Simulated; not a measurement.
Values are calculated unless marked as measured or tabulated.
Task: Coulomb parameter of the 6d shell of the dubnium ion Db2+ in the model configuration [Rn] 5f14 6d2 7s1, as a second difference U = [E(n + 0.5) + E(n - 0.5) - 2 E(n)] / (0.5)^2 with all orbitals relaxed. "Bare": the charge of the atom changes with n. "Screened": the 7s shell takes up the change at fixed total charge, which measures U(6d,6d) + U(7s,7s) - 2 U(6d,7s). Level of theory: scalar-relativistic Kohn-Sham, SCAN, spin-unpolarised, spherical densities, finite nucleus; meta-GGA in the generalised Kohn-Sham scheme; Fermi nuclear charge, rms radius 5.96 fm (estimated from 0.836 A^(1/3) + 0.57 fm) (a radial shooting solver on a logarithmic mesh with Libxc functionals). Estimate both.

Result: U(bare) = 9.597 eV, U(screened by 7s) = 0.098 eV, against the Slater integral F0(6d,6d) = 11.550 eV with frozen orbitals.

Timing: 5 timed runs behind this took 0.28 to 0.3 s of wall time each (median 0.29 s), on one thread (processor not recorded).
